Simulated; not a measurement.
Problem. The uranium ion U74+, [Ar]. All-electron calculation, non-relativistic Kohn-Sham, PBE, spin-polarised, spherical densities, point nucleus. Program: a radial shooting solver on a logarithmic mesh with Libxc functionals. Every spin shell is full or empty, so the densities are truly spherical. Functionals are evaluated on that one density, not self-consistently. Rank these orbital-free kinetic functionals by their error against the exact value of the orbitals, and give that value: Thomas-Fermi, von Weizsacker, TF + vW, TF + vW/9, LC94, APBEK, Thakkar, Pearson, DePristo-Kress, Ernzerhof.

Solution. Exact: 19090.8 hartree. From best to worst, with 100 (|E| - |E exact|)/|E exact| (equal figures are ties): APBEK -0.77, LC94 -0.83, DePristo-Kress -0.91, Ernzerhof -1.13, Thakkar -1.34, TF + vW/9 -1.56, Pearson -1.98, Thomas-Fermi -6.74, TF + vW +39.83, von Weizsacker -53.43.

Cost: the calculation behind this needed 0.13 s of wall time on one thread (processor not recorded).
